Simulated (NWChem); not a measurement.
```json
[
 {"": "A", "SMILES": "[Cl][BiH][Cl]", "formula": "BiHCl2", "geometry optimised at": "PBE0/def2-SVP"},
 {"": "B", "SMILES": "[F][Ba][SH]", "formula": "BaHSF", "geometry optimised at": "PBE0/def2-SVP"},
 {"": "C", "SMILES": "[SiH3][O][GeH3]", "formula": "GeSiH6O", "geometry optimised at": "PBE0/def2-SVP"},
 {"": "D", "SMILES": "[SiH3]O[SiH3]", "formula": "Si2H6O", "geometry optimised at": "PBE0/def2-SVP"}
]
```

Task: Rank by static isotropic polarisability, lowest first, as NWChem gives it at CAM-B3LYP/def2-SVPD; def2 core potentials past Kr. Flexible species stand in one conformer each, which need not be the lowest.

Result: D (58.0 bohr³), C (61.7 bohr³), B (64.1 bohr³), A (75.8 bohr³)
